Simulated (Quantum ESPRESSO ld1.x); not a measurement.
Problem. These are the eigenvalues of the occupied orbitals of an atom or ion with whole-number occupations (eV). Calculated with ld1.x of Quantum ESPRESSO 7.5: scalar-relativistic Kohn-Sham, LDA (Slater exchange, VWN5 correlation), spin-polarised, spherical densities, point nucleus.

| orbital | eigenvalue |
|---|---|
| 1s up | -109244 |
| 1s down | -109237 |
| 2s up | -24086.8 |
| 2s down | -24055.2 |
| 2p up | -21086.5 |
| 2p down | -21059.0 |
| 3s up | -9172.07 |
| 3p up | -8311.01 |
| 3p down | -8269.19 |
| 3d up | -7629.05 |
| 4d up | -4112.43 |

Which element is it, and in what charge state? The configuration may be excited. Open shells, if any, are filled with parallel spins first.

Solution. Z = 88, radium, charge +66: Ra66+ in [Ne] 3s1 3p6 3d4 4d1. The list shows which subshells hold electrons but not how many an open one holds; the 1s level, -4014.6 hartree, gives Z - s = 89.6 by -(Z - s)^2/2, which with screening and relativity narrows Z to a few neighbours, and the depths of the outer levels then fix element, charge and occupations together.

Timing: the run behind this took 1 s (wall time) on one thread of Intel Xeon at 2.6 GHz. The host was shared, so the time is rough.
